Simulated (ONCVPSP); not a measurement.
**neptunium: excitation energies, all-electron against ONCV**

ONCVPSP 4.0.1 input, shortened (lines: element, Z, core and valence counts, functional; n l f; lmax; l rc ep ncon nbas qcut; lloc lpopt rc5 dvloc0; l nproj debl; icmod fcfact rcfact), PBE, scalar-relativistic:

```
  Np 93.00   13    5        4      upf
    1    0    2.00
    2    0    2.00
    2    1    6.00
    3    0    2.00
    3    1    6.00
    3    2   10.00
    4    0    2.00
    4    1    6.00
    4    2   10.00
    4    3   14.00
    5    0    2.00
    5    1    6.00
    5    2   10.00
    5    3    4.00
    6    0    2.00
    6    1    6.00
    6    2    1.00
    7    0    0.50
    3
    0    2.55    0.00    4    7    5.60
    1    2.85    0.00    3    7    4.50
    2    3.25    0.00    5   10    4.30
    3    1.35    0.00    4    8    9.50
    4    4    1.25    0.00
    0    2    0.80
    1    2    2.50
    2    2    2.10
    3    2    1.40
    2    0.45    0.90
```

In the p channel the program set the typed energies aside and used -1.235, 0.050 Ha.

Energies are relative to the spin-unpolarised reference configuration 5f4 6s2 6p6 6d1 7s0.5; without spin polarisation the order of configurations can differ from experiment.

```json
{"valence configuration": "5f4 6s2 6p6 6d1 7s2", "charge": "0", "ΔE all-electron (eV)": "-12.229", "error AE − PS (meV)": "+6.6"}
{"valence configuration": "5f4 6s2 6p6 6d1 7s0", "charge": "+2", "ΔE all-electron (eV)": "6.842", "error AE − PS (meV)": "-3.3"}
{"valence configuration": "5f4 6s2 6p6 6d1 7s1.5", "charge": "+0.5", "ΔE all-electron (eV)": "-9.464", "error AE − PS (meV)": "+5.1"}
```

(1) What are ΔE and the potential's error for 5f4 6s2 6p6 6d1 7s1?

Note: ghosts flagged at negative energy: s at -29.0 eV; GHOST(+) flagged for p at 41.3 eV, d at 108.9 eV. A true bound ghost makes a file unfit for plane-wave use.

Answers

(1) ΔE = -5.412 eV all-electron; the error (AE − PS) is +2.9 meV.

The ONCVPSP run behind this took 5.6 s on one thread (processor not recorded).
